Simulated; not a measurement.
Geometry optimisation, DFT PBE-D3(BJ), scalar-relativistic, plane waves, PAW.

Input:

```yaml
crystal:
  lattice:
    - [7.08, 0.0, 0.0]
    - [-3.54, 6.13146, 0.0]
    - [0.0, 0.0, 14.9]
  atoms:
    - { symbol: Ti, position: [0.0, 0.0, 0.16442953] }
    - { symbol: Se, position: [0.33333333, 0.16666666, 0.26174497] }
    - { symbol: Se, position: [0.16666666, 0.33333333, 0.06711409] }
    - { symbol: Ti, position: [-1.0e-08, 0.49999999, 0.16442953] }
    - { symbol: Se, position: [0.33333333, 0.66666665, 0.26174497] }
    - { symbol: Se, position: [0.16666666, 0.83333331, 0.06711409] }
    - { symbol: Ti, position: [0.5, 0.0, 0.16442953] }
    - { symbol: Se, position: [0.83333333, 0.16666666, 0.26174497] }
    - { symbol: Se, position: [0.66666666, 0.33333333, 0.06711409] }
    - { symbol: Ti, position: [0.49999999, 0.49999999, 0.16442953] }
    - { symbol: Se, position: [0.83333333, 0.66666665, 0.26174497] }
    - { symbol: Se, position: [0.66666666, 0.83333331, 0.06711409] }
    - { symbol: C, position: [0.83333333, 0.16666666, 0.39597315] }
    - { symbol: H, position: [0.99999999, 0.49999999, 0.29530201] }
basis:
  ecutwfc: 420.0
kpoints:
  mp_grid: { grid: [4, 4, 1] }
hamiltonian:
  xc: pbe
  dispersion: d3bj
scf:
  occupations: { method: gaussian, width: 0.05 }
  lower_state_search: "off"
relax:
  f_tol: 0.03
  max_steps: 60
  adjacent_minimum: "off"
```

Launched with:

```bash
$ dft run input.yaml --threads 4 --pin off --max-ram 10240MiB --backend cpu --events-out ev --progress --plain --runs-dir out
```

**Question.** Where does it end, and by what steps?

**Answer.** The forces met the threshold. Limits of this set-up: coarse k mesh, slab without dipole correction, odd electron count without spin. After 9 steps the energy has fallen by 1.563 eV; H14 moved furthest, 0.47 Å.

```json
{"step": "0", "energy less start (eV)": "0.0000", "largest force component (eV/Å)": "3.543", "accepted": "yes"}
{"step": "1", "energy less start (eV)": "-1.0895", "largest force component (eV/Å)": "2.561", "accepted": "yes"}
{"step": "2", "energy less start (eV)": "-1.4047", "largest force component (eV/Å)": "1.308", "accepted": "yes"}
{"step": "3", "energy less start (eV)": "-1.5211", "largest force component (eV/Å)": "0.451", "accepted": "yes"}
{"step": "4", "energy less start (eV)": "-1.5495", "largest force component (eV/Å)": "0.132", "accepted": "yes"}
{"step": "5", "energy less start (eV)": "-1.5574", "largest force component (eV/Å)": "0.087", "accepted": "yes"}
{"step": "6", "energy less start (eV)": "-1.5385", "largest force component (eV/Å)": "0.387", "accepted": "no"}
{"step": "7", "energy less start (eV)": "-1.5615", "largest force component (eV/Å)": "0.031", "accepted": "yes"}
{"step": "8", "energy less start (eV)": "-1.5622", "largest force component (eV/Å)": "0.034", "accepted": "yes"}
{"step": "9", "energy less start (eV)": "-1.5628", "largest force component (eV/Å)": "0.022", "accepted": "yes"}
```

```xyz
14
Lattice="7.0800 0.0000 0.0000 -3.5400 6.1315 0.0000 0.0000 0.0000 14.9000" Properties=species:S:1:pos:R:3
Ti 0.135 -0.117 2.392
Se 1.770 0.989 4.009
Se -0.026 2.004 0.961
Ti -1.770 3.224 2.351
Se 0.031 4.107 4.036
Se -1.770 5.087 0.725
Ti 3.405 -0.117 2.392
Se 5.310 0.871 4.272
Se 3.566 2.004 0.961
Ti 1.770 2.974 2.436
Se 3.509 4.107 4.036
Se 1.770 5.117 0.977
C 5.310 1.030 6.004
H 5.310 3.465 4.149
```

Run time: 2 min on 4 threads of Intel(R) Xeon(R) Platinum 8259CL CPU @ 2.50GHz (Skylake/Cascade Lake), with other jobs on the host, peak memory 1.8 GiB.
